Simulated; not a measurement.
A nudged elastic band was laid between two geometries of F3HSZr + H2 (8 atoms, charge 0, multiplicity 1).

Computed with RKS PBE-D4/def2-SVP.

| Quantity | Value |
| --- | --- |
| movable images | 5 |
| climbing image | yes |
| spring | 5.0 eV/Å² |
| optimiser | quadratic models (default) |
| start path | through a guess of the saddle point |
| force threshold | 0.05 eV/Å |
| iteration limit | 60 |
| end points | relaxed |

Image 0:

```xyz
8
Properties=species:S:1:pos:R:3
Zr -0.498 -0.484 -0.425
S 0.876 -0.957 1.565
F -0.922 -2.172 -1.198
F -2.167 0.294 0.078
F 0.520 0.397 -1.782
H 0.262 1.805 0.788
H -0.059 2.192 0.200
H 1.987 -1.074 0.774
```

Image 6:

```xyz
8
Properties=species:S:1:pos:R:3
Zr -0.571 0.000 -0.943
S 0.490 -0.534 1.777
F 0.054 -1.807 -1.107
F -2.094 0.411 0.149
F -1.087 0.500 -2.711
H 0.582 0.772 2.158
H 0.821 1.234 -0.739
H 1.804 -0.576 1.416
```

(1) What changes between the two ends?

(2) Give the energies along the band, and the barrier.

(3) What is the geometry of the highest image?

(4) What are the harmonic wavenumbers there?

## Answers

(1) Bonds broken: H6–H7. Bonds formed: Zr1–H7, S2–H6. F3HSZr + H2 becomes F3H3SZr.

(2) The run converged. The highest image is number 4 of 0 to 6, 22.0 kcal/mol above the first end and 3.3 kcal/mol above the last; the last end lies 18.7 kcal/mol above the first. A vibrational analysis at the climbing image gives one clearly imaginary mode, 254i cm⁻¹: a first-order saddle point. The orbitals stay closed-shell, which can raise the energy where a bond breaks towards radicals; this wasn't checked here.

```json
{"image": "0", "path coordinate (Å)": "0.00", "energy (kcal/mol)": "0.0", "H6–H7 (Å)": "0.77", "Zr1–H7 (Å)": "2.78", "S2–H6 (Å)": "2.93"}
{"image": "1", "path coordinate (Å)": "1.05", "energy (kcal/mol)": "0.9", "H6–H7 (Å)": "0.77", "Zr1–H7 (Å)": "3.32", "S2–H6 (Å)": "3.09"}
{"image": "2", "path coordinate (Å)": "2.10", "energy (kcal/mol)": "3.6", "H6–H7 (Å)": "0.77", "Zr1–H7 (Å)": "3.11", "S2–H6 (Å)": "2.78"}
{"image": "3", "path coordinate (Å)": "3.15", "energy (kcal/mol)": "9.8", "H6–H7 (Å)": "0.79", "Zr1–H7 (Å)": "2.36", "S2–H6 (Å)": "2.37"}
{"image": "4", "path coordinate (Å)": "4.19", "energy (kcal/mol)": "22.0", "H6–H7 (Å)": "1.23", "Zr1–H7 (Å)": "1.95", "S2–H6 (Å)": "1.53"}
{"image": "5", "path coordinate (Å)": "5.19", "energy (kcal/mol)": "19.5", "H6–H7 (Å)": "2.31", "Zr1–H7 (Å)": "1.88", "S2–H6 (Å)": "1.36"}
{"image": "6", "path coordinate (Å)": "6.20", "energy (kcal/mol)": "18.7", "H6–H7 (Å)": "2.94", "Zr1–H7 (Å)": "1.87", "S2–H6 (Å)": "1.36"}
```

(3) 
```xyz
8
Properties=species:S:1:pos:R:3:forces:R:3
Zr -0.586 -0.030 -0.651 0.00 0.00 0.00
S 0.535 -0.301 1.900 0.00 0.00 0.00
F 0.167 -1.727 -1.109 0.00 0.00 0.00
F -2.325 0.084 0.125 0.00 0.00 0.00
F -0.826 0.773 -2.370 0.00 0.00 0.00
H 0.797 0.823 0.889 0.00 0.00 0.00
H 0.654 1.396 -0.188 0.00 0.00 0.00
H 1.583 -1.018 1.403 0.00 0.00 0.00
```

(4) 254i, 74, 128, 153, 165, 172, 224, 416, 477, 540, 661, 685, 698, 1018, 1202, 1274, 1596, 2614 cm⁻¹.

Time of the run: 2.8 min on 2 threads of Arm Neoverse V1 (shared host), peak memory 0.16 GiB.
